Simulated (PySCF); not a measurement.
Changes within a family of molecules, several properties at once.

PySCF, PBE0/def2-SVPD, density fitting, gas phase; each molecule at its own PBE0-D3(BJ)/def2-SVP geometry, one conformer. Singlet excitations by full TDDFT with frozen cores, triplets by Tamm–Dancoff TDDFT and ionisation energies by ΔSCF, from the lowest of the holes tried. 

Torsions of the conformers computed, which needn't be the lowest (atom-mapped SMILES):
- `[H]/[N:1]=[CH:2]/[Ga@@H-:3]1[O:4][CH:5]=[CH:6][CH:7]=[O+:8]1`: N1–C2–Ga3–O4 49°
- `[SiH3:1][N:2]([SiH3:3])[Ga@@H-:4]1[O:5][CH:6]=[CH:7][CH:8]=[O+:9]1`: Si1–N2–Ga4–O5 -141°
- `[CH:1]1=[CH:2][O:3][Ga@@H-:4]([CH:5]2[CH2:6][CH2:7]2)[O+:8]=[CH:9]1`: O3–Ga4–C5–C6 47°
- `[F:1][CH2:2][Ga@@H-:3]1[O:4][CH:5]=[CH:6][CH:7]=[O+:8]1`: F1–C2–Ga3–O4 48°
- `[CH3:1][CH:2]([CH3:3])[O:4][Ga@H-:5]1[O:6][CH:7]=[CH:8][CH:9]=[O+:10]1`: C1–C2–O4–Ga5 -62°, C2–O4–Ga5–O6 122°
- `[CH3:1][N:2]([CH3:3])[Ga@H-:4]1[O:5][CH:6]=[CH:7][CH:8]=[O+:9]1`: C1–N2–Ga4–O5 -47°
- `[Cl:1][CH2:2][Ga@@H-:3]1[O:4][CH:5]=[CH:6][CH:7]=[O+:8]1`: Cl1–C2–Ga3–O4 -73°
- `[CH3:1][O:2][CH2:3][Ga@@H-:4]1[O:5][CH:6]=[CH:7][CH:8]=[O+:9]1`: C1–O2–C3–Ga4 179°, O2–C3–Ga4–O5 48°

Reference: `[H]/N=[CH]/[Ga@@H-]1[O]C=CC=[O+]1`, with HOMO energy -6.66 eV, LUMO energy -2.05 eV, lowest singlet excitation 3.57 eV, lowest triplet excitation 2.84 eV, mean polarisability 87.3 au, dipole moment 1.27 D and vertical ionisation energy 8.51 eV.

Changes against it:

```tsv
molecule	Δ HOMO energy (eV)	Δ LUMO energy (eV)	Δ lowest singlet excitation (eV)	Δ lowest triplet excitation (eV)	Δ mean polarisability (au)	Δ dipole moment (D)	Δ vertical ionisation energy (eV)
CC(C)[O][Ga@H-]1[O]C=CC=[O+]1	-0.65	-0.15	+0.54	+0.15	+22.2	+1.10	+0.47
C[N](C)[Ga@H-]1[O]C=CC=[O+]1	+0.92	-0.08	-0.86	-0.23	+17.1	+1.51	-0.95
Cl[CH2][Ga@@H-]1[O]C=CC=[O+]1	-0.58	-0.30	+0.44	+0.06	+7.6	+3.14	+0.43
CO[CH2][Ga@@H-]1[O]C=CC=[O+]1	-0.33	+0.07	+0.55	+0.04	+11.7	+0.77	+0.17
```

Rows whose labels were lost:

```csv
row,Δ HOMO energy (eV),Δ LUMO energy (eV),Δ lowest singlet excitation (eV),Δ lowest triplet excitation (eV),Δ mean polarisability (au),Δ dipole moment (D),Δ vertical ionisation energy (eV)
P,-0.51,-0.13,+0.53,+0.04,-5.3,+0.62,+0.44
Q,-0.57,-0.35,+0.34,+0.12,+40.9,+2.60,+0.36
R,-0.42,-0.05,+0.50,+0.05,+13.4,+1.23,+0.24
```

**Question.** Which row belongs to which of `[SiH3][N]([SiH3])[Ga@@H-]1[O]C=CC=[O+]1`, `C1=C[O][Ga@@H-]([CH]2CC2)[O+]=C1` and `F[CH2][Ga@@H-]1[O]C=CC=[O+]1`?

**Answer.** P = `F[CH2][Ga@@H-]1[O]C=CC=[O+]1`, Q = `[SiH3][N]([SiH3])[Ga@@H-]1[O]C=CC=[O+]1` and R = `C1=C[O][Ga@@H-]([CH]2CC2)[O+]=C1`. P and Q are told apart most clearly by the mean polarisability (-5.3 against +40.9 au); P and R are told apart most clearly by the mean polarisability (-5.3 against +13.4 au); Q and R are told apart most clearly by the mean polarisability (+40.9 against +13.4 au); R lies nearest to the labelled row of `CO[CH2][Ga@@H-]1[O]C=CC=[O+]1`.

**Question.** Which row has the smallest HOMO–LUMO gap and which the largest, and does the HOMO or the LUMO shift more there?

**Answer.** Smallest, counted from the reference: `C[N](C)[Ga@H-]1[O]C=CC=[O+]1`, -1.00 eV (HOMO +0.92, LUMO -0.08), the larger shift being that of the HOMO. Largest: `CC(C)[O][Ga@H-]1[O]C=CC=[O+]1`, +0.50 eV (HOMO -0.65, LUMO -0.15), the larger shift being that of the HOMO.

Timing: 8 timed runs behind this (TDDFT PBE0/def2-SVPD; inputs of 14 to 21 atoms) took 5.3 to 25 min of wall time each (median 8.8 min), on one thread of various Arm Neoverse and Intel Xeon processors. The hosts were shared, so the times are rough.
